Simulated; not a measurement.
Values are calculated unless marked as measured or tabulated.
All-electron atom: Th XXXIII in [Kr] 4d10 4f12. Level of theory: non-relativistic Kohn-Sham, TPSS, spin-polarised, spherical densities, point nucleus; open shells are filled with parallel spins first (spin-orbit coupling, left out, can overturn this in heavy ions); meta-GGA in the generalised Kohn-Sham scheme; relativity is left out, which matters for an element this heavy (a radial shooting solver on a logarithmic mesh with Libxc functionals).

Normalised radial functions P(r) = r R(r), r in bohr:

```
   r/bohr * 4d up, o 4f up, + 4f down (the largest magnitude, 1.9, reaches the edge; | marks zero, & curves that meet)
 0.001384                             &
 0.001585                             &
 0.001802                             &
 0.002048                             &
 0.002327                             &
 0.002666                             &
  0.00303                             &
 0.003444                             &
 0.003946                             &
 0.004485                             &
 0.005097                             &
 0.005839                             &
 0.006637                             &
 0.007543                             &
 0.008642                             &
 0.009822                             &
  0.01116                             &
  0.01279                             &
  0.01454                             &*
  0.01652                             &*
  0.01893                             &*
  0.02151                             & *
  0.02445                             & *
  0.02801                             &  *
  0.03184                             &   *
  0.03618                             &    *
  0.04113                             |&     *
  0.04712                             |&       *
  0.05355                             |&        *
  0.06086                             | &         *
  0.06973                             |  &          *
  0.07925                             |   &           *
  0.09007                             |     &         *
   0.1032                             |       &       *
   0.1173                             |         &   *
   0.1333                             |          * &
   0.1527                             |     *         &
   0.1736                            *|                  &
   0.1973                     *       |                     &
    0.226              *              |                       &
   0.2569        *                    |                        &
    0.292    *                        |                         &
   0.3345  *                          |                        &
   0.3802   *                         |                      &
   0.4321      *                      |                  &
    0.495           *                 |              o+
   0.5626                *            |           &
   0.6395                     *       |       &
   0.7268                        *    |    &
   0.8327                           * |  &
   0.9464                            *|&
    1.076                             *&
    1.232                             &
    1.401                             &
    1.592                             &
    1.824                             &
    2.073                             &
```

4d up: eigenvalue -1581.1 eV, 1 radial node at r = 0.171 bohr, <r> = 0.361 bohr, 90 % of the charge inside 0.529 bohr. 4f up: eigenvalue -1269.5 eV, 0 radial nodes, <r> = 0.341 bohr, 90 % of the charge inside 0.519 bohr. 4f down: eigenvalue -1265.5 eV, 0 radial nodes, <r> = 0.342 bohr, 90 % of the charge inside 0.520 bohr.

Cost: the run behind this needed 0.2 s of wall time on one thread (processor not recorded).
